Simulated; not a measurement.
The numbers below are computed, except where a source is named.
Neutral copernicium, configuration [Rn] 5f14 6d10 7s2 (a chosen configuration; the ground configuration is not known).

Code: a radial shooting solver on a logarithmic mesh with Libxc functionals. Model: Dirac Kohn-Sham, exchange-only LDA, spin-unpolarised, spherical densities, finite nucleus; Fermi nuclear charge, rms radius 6.07 fm.

Energy parts (hartree):
total: -47320.8131
kinetic: 67504.1671
electron-nucleus: -131055.7761
Hartree: 16898.5713
exchange: -667.7755

Orbitals (lengths in bohr, moments of r in powers of bohr):
orbital  occ.  eigenvalue (hartree)   <1/r>  small-component weight
1s1/2       2             -7026.326   185.7                2.06e-01
2s1/2       2             -1427.125   49.76                5.08e-02
2p1/2       2             -1392.223   50.54                5.15e-02
2p3/2       4             -994.2886   28.75                3.88e-02
3s1/2       2             -381.9157   17.42                1.78e-02
3p1/2       2             -364.3813   17.51                1.80e-02
3p3/2       4             -268.2412   11.71                1.42e-02
3d3/2       4             -240.1934   11.62                1.41e-02
3d5/2       6             -223.7467   10.75                1.33e-02
4s1/2       2             -108.7064   7.406                6.95e-03
4p1/2       2             -100.0481   7.347                6.89e-03
4p3/2       4             -72.67581   5.371                5.43e-03
4d3/2       4             -59.05763   5.206                5.20e-03
4d5/2       6             -54.63449   4.897                4.90e-03
4f5/2       6             -36.74678   4.685                4.55e-03
4f7/2       8             -35.44605   4.571                4.43e-03
5s1/2       2             -27.96754   3.424                2.64e-03
5p1/2       2             -24.07940   3.327                2.54e-03
5p3/2       4             -16.21802   2.558                1.94e-03
5d3/2       4             -10.52298   2.355                1.70e-03
5d5/2       6              -9.41118   2.226                1.58e-03
5f5/2       6              -2.70882   1.851                1.14e-03
5f7/2       8              -2.47645   1.801                1.09e-03
6s1/2       2              -4.90357   1.514                7.77e-04
6p1/2       2              -3.50544   1.403                6.82e-04
6p3/2       4              -1.88782   1.069                4.51e-04
6d3/2       4              -0.33433  0.7836                2.45e-04
6d5/2       6              -0.21764  0.7119                2.04e-04
7s1/2       2              -0.30913  0.5177                1.04e-04
7p1/2       0              -0.07226  0.3759                5.09e-05
7p3/2       0              -0.00347  0.2032                1.31e-05

The highest occupied level is 6d5/2 at -5.922 eV. The density falls to 0.001 e/bohr^3 at r = 4.35 bohr.

The calculation behind this took 0.21 s of wall time on one thread (processor not recorded).
